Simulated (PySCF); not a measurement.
C3H5F3. Atoms are numbered in the order given.

```xyz
11

C     -0.0905    -2.0822     0.0000
C      0.8036    -0.8443     0.0000
C      0.0219     0.4498     0.0000
F     -0.7744     0.5562     1.0852
F      0.8407     1.5206     0.0000
F     -0.7744     0.5562    -1.0852
H     -0.7351    -2.0989    -0.8912
H     -0.7351    -2.0989     0.8912
H      0.5225    -2.9948     0.0000
H      1.4555    -0.8220    -0.8868
H      1.4555    -0.8220     0.8868
```

The structure is a stationary point at TPSSh-D3(BJ)/def2-SVP.

All values below come from r2SCAN/def2-TZVP (PySCF).

ESP charges are fitted to the potential on shells at 1.4 to 2.0 van der Waals radii. Atomic charges (e):

```json
[
 {"atom": "C1", "IAO": "-0.43", "meta-Löwdin": "-0.34", "ESP fit": "-0.36", "Mulliken": "-0.35"},
 {"atom": "C2", "IAO": "-0.31", "meta-Löwdin": "-0.24", "ESP fit": "-0.09", "Mulliken": "-0.17"},
 {"atom": "C3", "IAO": "0.82", "meta-Löwdin": "0.79", "ESP fit": "0.50", "Mulliken": "0.49"},
 {"atom": "F4", "IAO": "-0.29", "meta-Löwdin": "-0.28", "ESP fit": "-0.18", "Mulliken": "-0.18"},
 {"atom": "F5", "IAO": "-0.29", "meta-Löwdin": "-0.28", "ESP fit": "-0.21", "Mulliken": "-0.18"},
 {"atom": "F6", "IAO": "-0.29", "meta-Löwdin": "-0.28", "ESP fit": "-0.18", "Mulliken": "-0.18"},
 {"atom": "H7", "IAO": "0.15", "meta-Löwdin": "0.12", "ESP fit": "0.11", "Mulliken": "0.12"},
 {"atom": "H8", "IAO": "0.15", "meta-Löwdin": "0.12", "ESP fit": "0.11", "Mulliken": "0.12"},
 {"atom": "H9", "IAO": "0.15", "meta-Löwdin": "0.12", "ESP fit": "0.12", "Mulliken": "0.12"},
 {"atom": "H10", "IAO": "0.16", "meta-Löwdin": "0.13", "ESP fit": "0.09", "Mulliken": "0.11"},
 {"atom": "H11", "IAO": "0.16", "meta-Löwdin": "0.13", "ESP fit": "0.09", "Mulliken": "0.11"}
]
```

Q: Give the Mayer and Wiberg (Löwdin basis) orders of the bonds. (Estimate from the structure and the level; the computed values follow.)

A: 
```json
[
 {"bond": "C1–C2", "Mayer": "0.98", "Wiberg": "1.29"},
 {"bond": "C2–C3", "Mayer": "1.01", "Wiberg": "1.19"},
 {"bond": "C3–F4", "Mayer": "1.10", "Wiberg": "1.73"},
 {"bond": "C3–F5", "Mayer": "1.11", "Wiberg": "1.74"},
 {"bond": "C3–F6", "Mayer": "1.10", "Wiberg": "1.73"},
 {"bond": "C1–H7", "Mayer": "0.97", "Wiberg": "0.90"},
 {"bond": "C1–H8", "Mayer": "0.97", "Wiberg": "0.90"},
 {"bond": "C1–H9", "Mayer": "0.97", "Wiberg": "0.90"},
 {"bond": "C2–H10", "Mayer": "0.95", "Wiberg": "0.83"},
 {"bond": "C2–H11", "Mayer": "0.95", "Wiberg": "0.83"}
]
```
